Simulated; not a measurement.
Basis sets compared for TiMe3 (C3H9Ti). Total charge 0; doublet. Geometry PBE-D4/def2-SVP. The program on 4 threads of Arm Neoverse V1 on a shared host; times are rough, and most runs start from earlier orbitals.

```xyz
13

Ti    0.2130    0.1494    0.3623
C     0.2062    1.8151   -0.8734
H    -0.8219    2.1803   -1.0844
H     0.7372    1.6344   -1.8325
H     0.7544    2.6127   -0.3134
C     1.4254   -1.4150   -0.2575
H     0.8955   -2.3916   -0.2520
H     2.2616   -1.4650    0.4831
H     1.8610   -1.2377   -1.2643
C    -1.6344   -0.4020    1.1270
H    -1.8272   -1.4911    1.0203
H    -2.4709    0.1670    0.6676
H    -1.5999   -0.1565    2.2173
```

The 6-31G sets use Cartesian d functions. B3LYP takes the VWN-RPA correlation. No other spin state of charge 0 was run.

Binding counts from free atoms (Ti triplet, C triplet, H doublet) in the same basis, without a counterpoise term.

| level | functions | energy (Eh) | HOMO (eV) | LUMO (eV) | binding per atom (eV) | wall time |
| --- | --- | --- | --- | --- | --- | --- |
| HF/STO-3G | 42 | -957.2172 | -5.81 | 7.07 | 3.89 | 0.25 s |
| HF/6-31G | 74 | -967.0991 | -9.99 | 1.05 | 2.62 | 0.7 s |
| PBE-D4/def2-SVP | 118 | -968.5532 | -3.78 | -2.54 | 3.81 | 2.3 s |
| PBE-D4/def2-TZVP | 192 | -968.7995 | -3.92 | -2.69 | – | 3.8 s |
| B3LYP-D4/6-31G | 74 | -969.0944 | -5.02 | -1.39 | 3.69 | 2.7 s |
| B3LYP-D4/def2-TZVP | 192 | -969.2321 | -5.28 | -1.60 | 3.70 | 7.5 s |
| PBE0-D4/def2-SVP | 118 | -968.5950 | -5.54 | -1.06 | 3.72 | 3.1 s |
| PBE0-D4/def2-TZVP | 192 | -968.8355 | -5.56 | -1.18 | 3.70 | 8 s |
| BHLYP-D4/def2-TZVP (with forces) | 192 | -969.0779 | -7.29 | -0.53 | 3.57 | 14 s |

Task: Estimate the rows for PBE-D4/def2-TZVPD, PBE0-D4/def2-TZVPD, BHLYP-D4/def2-TZVPD.

Result: 
```csv
level,functions,energy (Eh),HOMO (eV),LUMO (eV),binding per atom (eV),wall time
PBE-D4/def2-TZVPD,240,-968.8006,-3.95,-2.73,–,5.5 s
PBE0-D4/def2-TZVPD,240,-968.8363,-5.57,-1.20,3.70,11 s
BHLYP-D4/def2-TZVPD,240,-969.0787,-7.29,-0.63,3.57,21 s
```
